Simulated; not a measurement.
A single point on C₈H₁₈F₂Ge (`C[C](C)(C)[Ge]([F])([F])[C](C)(C)C`).

```yaml
crystal:
  periodic: [false, false, false]
  atoms:
    - {symbol: C, position_ang: [-1.057913, -0.538478, -2.025286]}
    - {symbol: C, position_ang: [-1.140916, 0.697766, -1.135683]}
    - {symbol: C, position_ang: [-1.174478, 1.961937, -1.990680]}
    - {symbol: C, position_ang: [-2.380169, 0.635316, -0.247413]}
    - {symbol: Ge, position_ang: [0.460128, 0.808458, 0.000674]}
    - {symbol: F, position_ang: [0.215187, 2.196590, 1.032028]}
    - {symbol: F, position_ang: [1.780652, 1.301535, -1.030684]}
    - {symbol: C, position_ang: [1.176672, -0.627508, 1.137085]}
    - {symbol: C, position_ang: [2.284168, -0.015552, 1.991039]}
    - {symbol: C, position_ang: [0.069475, -1.182045, 2.027708]}
    - {symbol: C, position_ang: [1.750194, -1.727857, 0.248859]}
    - {symbol: H, position_ang: [-1.922941, -0.564950, -2.698110]}
    - {symbol: H, position_ang: [-0.158413, -0.536387, -2.646430]}
    - {symbol: H, position_ang: [-1.070146, -1.464723, -1.444339]}
    - {symbol: H, position_ang: [-2.062976, 1.942249, -2.632753]}
    - {symbol: H, position_ang: [-1.226334, 2.863571, -1.375845]}
    - {symbol: H, position_ang: [-0.294922, 2.040690, -2.632934]}
    - {symbol: H, position_ang: [-2.405944, -0.269580, 0.365266]}
    - {symbol: H, position_ang: [-3.278965, 0.631071, -0.874989]}
    - {symbol: H, position_ang: [-2.443510, 1.498688, 0.418865]}
    - {symbol: H, position_ang: [2.717902, -0.791286, 2.633059]}
    - {symbol: H, position_ang: [3.087271, 0.396400, 1.375432]}
    - {symbol: H, position_ang: [1.906849, 0.782848, 2.633305]}
    - {symbol: H, position_ang: [-0.384040, -0.405256, 2.648871]}
    - {symbol: H, position_ang: [0.485435, -1.940972, 2.700518]}
    - {symbol: H, position_ang: [-0.723294, -1.662131, 1.447516]}
    - {symbol: H, position_ang: [2.526177, -1.345225, -0.418083]}
    - {symbol: H, position_ang: [2.202415, -2.504622, 0.876425]}
    - {symbol: H, position_ang: [0.982733, -2.208845, -0.363121]}
basis:
  gaussian: {orbitals: def2-QZVPP}
correlation: {method: mp2}
```

```sh
$ dft run in.yaml --threads 11 --pin off --events-out ev --progress --plain --max-ram 174080MiB --backend cuda --devices 0, --max-vram 75GiB
```

It prints (some lines left out):

```
Functional definition: HF
7188 factors; integrals over basis functions are off by at most 6.7e-4 eV
mean field evaluation 1: about -70413.3409 eV, gradient 6.6e1 eV
mean field evaluation 2: about -70413.6132 eV, gradient 6.6e1 eV
mean field evaluation 4: about -70424.0750 eV, gradient 7.8e0 eV
mean field evaluation 8: about -70424.2320 eV, gradient 5.4e-1 eV
mean field -70424.23261592 eV, -2588.0428133758 hartree, gradient 7.2e-7 eV, S^2 0.000000; 0 other end points of the search recorded, 0 dependent functions left out
19 core orbitals not correlated: weight in the atoms' cores, before any rotation towards them, 1.000 or more for the frozen orbitals, at most 0.000 for the correlated occupied ones
reference -70424.23261592 eV, -2588.0428133758 hartree; 39, 39 occupied and 1141, 1141 virtual orbitals, 7188 factors
second order -70.12365708 eV of doubles, -0.00000000 eV of singles
Total energy: -70494.35627300 eV, -2590.6198102419 hartree
```

Hardware: 11 threads of an AMD EPYC 7R13 on a shared host and a whole NVIDIA H100 80 GB. Wall time 11 s, peak host memory 2.1 GiB.
